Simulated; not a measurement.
Results at the PBE0-D4/def2-TZVP geometry: HOMO energy (PBE/def2-TZVPP) -4.86 eV; HOMO energy (ωB97M-V/def2-TZVPP) -8.36 eV; size of the dipole moment (ωB97M-V/def2-TZVPP) 1.00 D.

Each molecule was computed in one conformer, which needn't be the lowest.

**Question.** Which molecule gave them?
A. `CC[N](C)[Ti]([OH])([OH])[N](C)CC`
B. `[CH3][Ti]([Cl])([Cl])[Cl]`
C. `[OH][Ti]([F])([F])[SeH]`
D. `[SiH3][O][Ti]([O][SiH3])([O][SiH3])[O][SiH3]`

**Answer.** A. The others give `[CH3][Ti]([Cl])([Cl])[Cl]`: -7.40, -11.35, 1.64; `[OH][Ti]([F])([F])[SeH]`: -6.33, -9.57, 2.09; `[SiH3][O][Ti]([O][SiH3])([O][SiH3])[O][SiH3]`: -7.26, -10.98, 0.00.

Wall-clock time of a run on species here: PBE0-D4/def2-TZVP vibrational analysis, 2.2 min. It ran on 4 threads of AMD EPYC 7R43. Shared host; development build.
